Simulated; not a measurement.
This triplet is an excited state, 0.45 eV above the relaxed singlet at the level composite: frozen-core CCSD(T) with HF/cc-pVQZ and the correlation energy extrapolated as X^-3 from cc-pVTZ and cc-pVQZ, plus CCSDT(Q) minus CCSD(T) in cc-pVDZ.

Species: H2Si2, SMILES `[Si]=[SiH2]` (excited triplet) (charge 0, multiplicity 3).

### Question
Give a relaxed geometry from B3LYP-D3(BJ)/def2-TZVP run with an electronic-structure code.

### Answer
the end point of this relaxation (outside a Z-matrix the atoms follow the SMILES, hydrogens last).
Bonds (Å): Si1–Si2 2.284, Si2–H3 1.491, Si2–H4 1.491. Angles (°): Si1–Si2–H3 127.0, Si1–Si2–H4 127.1, H3–Si2–H4 105.9.
